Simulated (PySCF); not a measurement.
Compound: InMe2(nacnacH), C₅H₁₁InN₂.
Cartesian coordinates in Å at the PBE0-D3(BJ)/def2-SVP level; atoms count from 1:
```
atom  x, y, z in Å
In1    0.8108    0.0167    0.5953
C2     0.4123    0.0122    2.7255
H3    -0.6703    0.1096    2.8958
H4     0.9233    0.8460    3.2307
H5     0.7549   -0.9259    3.1879
C6     2.6930    0.0370   -0.4785
H7     2.4971   -0.0431   -1.5579
H8     3.3378   -0.8016   -0.1752
H9     3.2433    0.9719   -0.2922
N10   -0.5331    1.4936   -0.3654
C11   -1.5728    1.2247   -1.1239
C12   -2.0641   -0.0344   -1.4900
C13   -1.5404   -1.2759   -1.1073
N14   -0.4934   -1.5083   -0.3472
H15   -0.3822    2.4904   -0.2447
H16   -2.1352    2.0819   -1.5271
H17   -2.9450   -0.0499   -2.1320
H18   -2.0815   -2.1523   -1.4977
H19   -0.3172   -2.4992   -0.2116
```

Method used: PySCF, PBE0-D3(BJ)/def2-SVP geometry optimisation, gas phase, def2 core potentials past Kr.

Q: Which atoms are bound to In1, and at what distances?

A: 4 atoms: C6 2.167 Å, C2 2.167 Å, N10 2.216 Å, N14 2.217 Å. The nearest atom not counted as bound is H7, at 2.74 Å (others tie with it).

Q: List the angles at In1.

A: 
```
      angle  degrees  distance of the outer atoms (Å)
  C2–In1–C6    130.3                             3.93
 C2–In1–N10    108.4                             3.56
 C2–In1–N14    108.0                             3.55
 C6–In1–N14    107.9                             3.54
 C6–In1–N10    107.8                             3.54
N10–In1–N14     85.3                             3.00
```

Q: Describe the arrangement about In1 in numbers.

A: Angles from 85.3° to 130.3°; τ4 = (360° − α − β)/141° = 0.86 with α and β the two widest (0 for a square, 1 for a tetrahedron).

Q: What are the other bond lengths?

A: C2–H3 and 5 like bonds 1.100 Å; N10–C11, C13–N14 1.315 Å; N10–H15, N14–H19 1.015 Å; C11–C12, C12–C13 1.400 Å; C11–H16, C13–H18 1.102 Å; C12–H17 1.090 Å.

Q: Give some angles away from the centre.

A: In1–N10–C11 126.4°, N10–C11–C12 127.7°, C11–C12–C13 126.5°.

Point group: near C2v, missed by 0.24 Å at most; the miss may be what the optimiser left on a soft mode (C2 holds within 0.08 Å). Charge 0, singlet. No frequency check.

One conformer stands for the species.

Cost: the PBE0-D3(BJ)/def2-SVP geometry optimisation behind this (19 atoms in its input) took 3.7 min on one thread of Arm Neoverse V1, with a peak memory of 0.77 GiB. The host was shared, so the time is rough.
